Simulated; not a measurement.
Consider the formal exchange of groups at a C–Ge bond: `N=[C](F)[GeH3]` + SiH₄ → `N=C(F)[SiH3]` + GeH₄.

Program: an electronic-structure code. Geometries: PBE0-D4/def2-TZVP. ΔE: electronic, gas phase. CCSD(T)/CBS is the MP2 limit (def2-TZVPP, def2-QZVPP) plus CCSD(T) − MP2 in def2-TZVPP, frozen cores. This one scheme is used for every species. Functionals use def2-TZVPP. For Ge outer-core shells are correlated without core-valence functions, which leaves a few kJ/mol of doubt a bond. Scalar relativity is left out up to krypton. Each species was taken in one conformer, which may not be the lowest.

```
     level  ΔE (kJ/mol)
r2SCANh-D4         -9.4
  BHLYP-D4         -8.9
```

(1) What does CCSD(T)/CBS give? (Estimate.)

Largest T1 diagnostic among the species: 0.014.

Answers

(1) Computed: -7.6 kJ/mol. The listed levels differ from it by -1.8, -1.3 kJ/mol.

In def2-TZVPP, CCSD(T) changes the Hartree–Fock value by +3.5 kJ/mol (the triples alone add +0.4 kJ/mol) and MP2 changes it by +4.4 kJ/mol. Leaving LDA and LC-ωPBE aside and taking each functional with its dispersion term where it has one, the values, not all of them listed here, spread over 4.5 kJ/mol, from B97M-V to B2PLYP.

CCSD(T)/CBS has its own doubt, a few kJ/mol and more with outer-core shells, so smaller differences from it don't rank the levels.

Wall-clock times of runs on species here (5 to 8 atoms): BHLYP-D4/def2-TZVPP single point (4 runs), 0.5 to 2.1 s each; PBE0-D4/def2-TZVP vibrational analysis (4 runs), 9 to 77 s each. They ran on 2 to 4 threads of Arm Neoverse V2 (where recorded). Some hosts were shared, so the times are rough. The program was a development build.
